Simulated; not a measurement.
Geometry optimisation, DFT PBE, scalar-relativistic, plane waves, PAW.

input.yaml

```yaml
crystal:
  lattice:
    - [0.0, 5.43, 5.43]
    - [5.43, 0.0, 5.43]
    - [5.43, 5.43, 0.0]
  atoms:
    - { symbol: Si, position: [0.0, 0.0, 0.0] }
    - { symbol: Si, position: [0.125, 0.125, 0.125] }
    - { symbol: Si, position: [0.0, 0.0, 0.5] }
    - { symbol: Si, position: [0.125, 0.125, 0.625] }
    - { symbol: Si, position: [0.0, 0.5, 0.0] }
    - { symbol: Si, position: [0.125, 0.625, 0.125] }
    - { symbol: Si, position: [0.0, 0.5, 0.5] }
    - { symbol: Si, position: [0.125, 0.625, 0.625] }
    - { symbol: Si, position: [0.5, 0.0, 0.0] }
    - { symbol: Si, position: [0.625, 0.125, 0.125] }
    - { symbol: Si, position: [0.5, 0.0, 0.5] }
    - { symbol: Si, position: [0.625, 0.125, 0.625] }
    - { symbol: Si, position: [0.5, 0.5, 0.0] }
    - { symbol: Si, position: [0.625, 0.625, 0.125] }
    - { symbol: Si, position: [0.5, 0.5, 0.5] }
    - { symbol: Si, position: [0.625, 0.625, 0.625] }
    - { symbol: P, position: [0.3725493, 0.3764115, 0.8777107], spin: 1.0 }
magnetization:
  spin_polarized: true
basis:
  ecutwfc: 420.0
kpoints:
  mp_grid: { grid: [2, 2, 2] }
hamiltonian:
  xc: pbe
  pseudopotentials: { kind: paw, paw: { folder: soft_1 } }
scf:
  occupations: { method: gaussian, width: 0.02 }
  lower_state_search: "off"
relax:
  f_tol: 0.03
  max_steps: 60
  adjacent_minimum: "off"
```

Command:

```bash
$ dft run input.yaml --threads 2 --pin off --max-ram 5120MiB --backend cpu --events-out ev --progress --plain --runs-dir out
```

Where does it end, and by what steps?

The forces met the threshold. The force dipped under the threshold on the way, but the program's further checks kept it going. After 6 steps the energy has fallen by 0.110 eV; Si6 moved furthest, 0.05 Å.

```csv
step,energy less start (eV),largest force component (eV/Å),accepted
0,0.0000,0.694,yes
1,-0.1018,0.182,yes
2,-0.1095,0.031,yes
3,-0.1098,0.027,yes
4,-0.1075,0.087,no
5,-0.1101,0.012,yes
6,-0.1101,0.007,yes
```

```xyz
17
Lattice="0.0000 5.4300 5.4300 5.4300 0.0000 5.4300 5.4300 5.4300 0.0000" Properties=species:S:1:pos:R:3
Si -0.012 -0.013 0.013
Si 1.355 1.353 1.313
Si 2.722 2.721 0.010
Si 4.069 4.069 1.361
Si 2.732 -0.017 2.699
Si 4.118 1.354 4.076
Si 5.420 2.722 2.708
Si 6.785 4.037 4.075
Si -0.015 2.729 2.700
Si 1.355 4.117 4.077
Si 2.722 5.420 2.709
Si 4.038 6.784 4.076
Si 2.732 2.730 5.447
Si 4.077 4.073 6.786
Si 5.419 5.418 5.441
Si 6.785 6.785 6.823
P 6.809 6.807 4.053
```

The run took 45 s on 2 threads of Intel(R) Xeon(R) Platinum 8488C (Sapphire Rapids) (shared host), peak memory 0.76 GiB.
